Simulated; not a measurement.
Ideal-gas functions of `OC[O][Zn][Br]` at 298.15 K and 1 bar, from a frequency run at PBE0-D4/def2-TZVP.

Molar mass 192.33 g/mol, point group C1 (symmetry number 1), electronic degeneracy 1, moments of inertia 52.518, 538.911, 587.239 u Å². Harmonic wavenumbers (cm⁻¹, unscaled): 81, 86, 145, 174, 276, 290, 514, 705, 920, 1050, 1186, 1228, 1273, 1411, 1541, 2976, 3031, 3857.

Use S(trans) = R[1.5 ln M + 2.5 ln T − 1.1517]; rotational temperatures θ = 24.2544 K / I; S(rot) = R[ln(√π/σ · √(T³/θAθBθC)) + 1.5]; for each mode x = 1.438777 ν̃/T, S = R[x/(eˣ − 1) − ln(1 − e⁻ˣ)] and H = RT x/(eˣ − 1); 1 cm⁻¹ = 0.0119627 kJ/mol; R = 8.31446 J/(mol·K).

Task: By hand: the entropy, in J/(mol·K).

Result: Translation 174.4. Rotation: θ = 0.4618, 0.045, 0.0413 K, giving 117.6. Vibration, mode by mode: 16.18, 15.69, 11.45, 10.01, 6.52, 6.17, 2.61, 1.26, 0.54, 0.32, 0.18, 0.15, 0.13, 0.07, 0.04, 0.00, 0.00, 0.00, in all 71.3. Electronic 0.0. Sum 363.3 J/(mol·K).

Task: By hand: H − E and G − E in kJ/mol, counted from the electronic energy.

Result: Zero-point energy ½ × 20744 × 0.0119627 = 124.1; thermal vibration 10.9; translation, rotation and pV give 4 RT = 9.9. H − E = 144.9 kJ/mol, and G − E = 144.9 − 298.15 × 363.3/1000 = 36.6 kJ/mol.

Vibration gives 20 % of the entropy, 43.3 J/(mol·K) of it from the modes under 150 cm⁻¹: soft modes count most, and the harmonic formula is weakest for them. The sum counts one conformer and one mirror image; others add a mixing term.

Wall times of runs on this molecule (8 atoms): PBE0-D4/def2-TZVP relaxation, 2.1 min; PBE0-D4/def2-TZVP vibrational analysis, 3.6 min. They ran on 4 threads of Arm Neoverse V1. The hosts were shared, and the program was a development build.
